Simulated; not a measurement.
`C[CH]1[NH][AlH]1`. Charge 0, multiplicity 1.

Cartesian coordinates in Å:
```
C 0.6904 -0.7926 -0.8329
C -0.2882 -0.3871 0.2406
N -0.9762 0.9362 0.0498
Al -0.0653 1.0525 1.5066
H 1.2407 -1.6917 -0.5399
H 0.1756 -1.0194 -1.7770
H 1.4191 -0.0043 -1.0421
H -0.9814 -1.2046 0.4659
H -1.5673 1.0953 -0.7494
H 0.3526 2.0158 2.6783
```

Question: List the harmonic frequencies (cm⁻¹, unscaled) at PBE0-D4/def2-TZVP. (An estimate is asked.)

Answer: the program gave: 215, 230, 342, 430, 456, 489, 601, 757, 904, 951, 1041, 1084, 1113, 1206, 1355, 1392, 1470, 1486, 1969, 3002, 3031, 3073, 3108, 3618.

Question: Is this a minimum?

Answer: Yes, all 24 modes are real.

Question: Give the ideal-gas thermochemistry at 298.15 K and 1 bar (rigid rotor, harmonic oscillator; point group C1, symmetry number 1).

Answer: Zero-point energy 199.3 kJ/mol; H(298) − E = 216.2 kJ/mol; entropy 302.1 J/(mol·K), of which translation 162.0, rotation 103.8, vibration 36.3; G(298) − E = 126.2 kJ/mol.

Question: Rotational constants (cm⁻¹)?

Answer: 0.4573, 0.1438, 0.123.

Wall times of runs on this molecule (10 atoms): PBE0-D4/def2-TZVP relaxation, 17 s; PBE0-D4/def2-TZVP vibrational analysis, 91 s. They ran on 2 threads of Intel Xeon Platinum 8581C. The hosts were shared with other jobs. The program was a development build.
